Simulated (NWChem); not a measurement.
```
                      SMILES   formula  geometry optimised at
-  -------------------------  --------  ---------------------
A            [SH][Au]<-[PH3]    AuPH4S    PBE-D3(BJ)/def2-SVP
B                [OH][Be][I]     BeHOI    PBE-D3(BJ)/def2-SVP
C   [F][Sn]([NH2])([OH])[OH]  SnNH4O2F    PBE-D3(BJ)/def2-SVP
D  [NH2][Sn]([Cl])([Cl])[Cl]  SnNH2Cl3          PBE0/def2-SVP
```

**Question.** Rank by dipole moment, lowest first, as NWChem gives it at PBE/def2-SVP; def2 core potentials past Kr. Flexible species stand in one conformer each, which need not be the lowest.

**Answer.** C (1.38 D), B (2.25 D), D (2.78 D), A (5.97 D)
